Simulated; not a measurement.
`[SiH3]C1C=N1` + `C#COC` → `C#COC[SiH3]` + `C1=NC1`  (formal exchange of groups at the Si–C bond)

Calculated with an electronic-structure code (gas phase, PBE0-D4/def2-TZVP geometries, no zero-point term in ΔE). CBS: MP2 limit from def2 TZ/QZ plus the TZ coupled-cluster correction, frozen cores. This one scheme is used for every species. Functionals use def2-TZVPP. B3LYP here is the variant with VWN-RPA as its local correlation; programs differ in this. Each species was taken in one conformer, which may not be the lowest.

| level | ΔE (kcal/mol) |
| --- | --- |
| BHLYP-D4 | 2.7 |
| CAM-B3LYP-D4 | 2.5 |
| B3LYP | 3.1 |
| MP2/CBS(def2) | 3.5 |

**Question.** What does CCSD(T)/CBS give? (Best estimate.)

**Answer.** The calculation gave: +2.9 kcal/mol. The listed levels differ from it by -0.2, -0.4, 0.2, 0.6 kcal/mol.

Largest T1 diagnostic among the species: 0.013.

Leaving LDA and LC-ωPBE aside and taking each functional with its dispersion term where it has one, the values, not all of them listed here, spread over 0.9 kcal/mol, from ωB97X-V to B2PLYP. LDA lies −0.8 kcal/mol from PBE without D4.

CCSD(T)/CBS has its own doubt, a few kJ/mol and more with outer-core shells, so smaller differences from it don't rank the levels.

Wall times of runs on species here (6 to 11 atoms): LC-wPBE/def2-TZVPP single point (4 runs), 1.1 to 5.5 s each; PBE0-D4/def2-TZVP vibrational analysis (3 runs), 30 s to 2.4 min each. They ran on 2 to 4 threads of Arm Neoverse V1 or Arm Neoverse V2 (where recorded). Some hosts were shared, and the program was a development build.
